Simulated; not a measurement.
Values are calculated unless marked as measured or tabulated.
Question: Species: neutral roentgenium. Configuration: [Rn] 5f14 6d9.75 7s1.25 (fractional occupations, a model configuration). Level of theory: Dirac Kohn-Sham, PBE, spin-unpolarised, spherical densities, finite nucleus; open shells fill j = l - 1/2 first; Fermi nuclear charge, rms radius 6.05 fm (estimated from 0.836 A^(1/3) + 0.57 fm) (a radial shooting solver on a logarithmic mesh with Libxc functionals). Some entries of the table are withheld. Estimate them.

orbital,occ.,eigenvalue (hartree),<1/r> (bohr^-1)
1s1/2,2,-6861.552,181.6
2s1/2,2,-1387.476,48.51
2p1/2,2,-1352.174,(1)
2p3/2,4,-973.6971,(2)
3s1/2,2,-370.4296,17.03
3p1/2,2,-352.9508,17.09
3p3/2,4,-261.6780,11.58
3d3/2,4,-234.0116,11.48
3d5/2,6,-218.2289,10.64
4s1/2,2,(3),7.246
4p1/2,2,-96.37697,7.176
4p3/2,4,-70.48691,5.303
4d3/2,4,-57.07760,5.135
4d5/2,6,-52.85326,4.837
4f5/2,6,-35.24459,4.622
4f7/2,8,-34.00717,4.511
5s1/2,2,-26.72755,3.340
5p1/2,2,-22.91194,3.240
5p3/2,4,-15.57139,2.514
5d3/2,4,-9.99595,2.309
5d5/2,6,-8.95072,2.186
6s1/2,2,-4.59675,1.470
6p1/2,2,(4),1.356
5f5/2,6,-2.42056,1.801
5f7/2,8,-2.20656,1.754
6p3/2,4,(5),1.037
7s1/2,1.25,-0.31269,(6)
6d3/2,4,(7),0.7459
6d5/2,5.75,(8),0.6775
7p1/2,0,-0.08898,0.3642

Answer: 
(1) 2p1/2 <1/r> (bohr^-1): 49.16
(2) 2p3/2 <1/r> (bohr^-1): 28.44
(3) 4s1/2 eigenvalue (hartree): -104.9499
(4) 6p1/2 eigenvalue (hartree): -3.24921
(5) 6p3/2 eigenvalue (hartree): -1.78089
(6) 7s1/2 <1/r> (bohr^-1): 0.4999
(7) 6d3/2 eigenvalue (hartree): -0.30849
(8) 6d5/2 eigenvalue (hartree): -0.20750

The calculation behind this needed 0.22 s of wall time on one thread (processor not recorded).
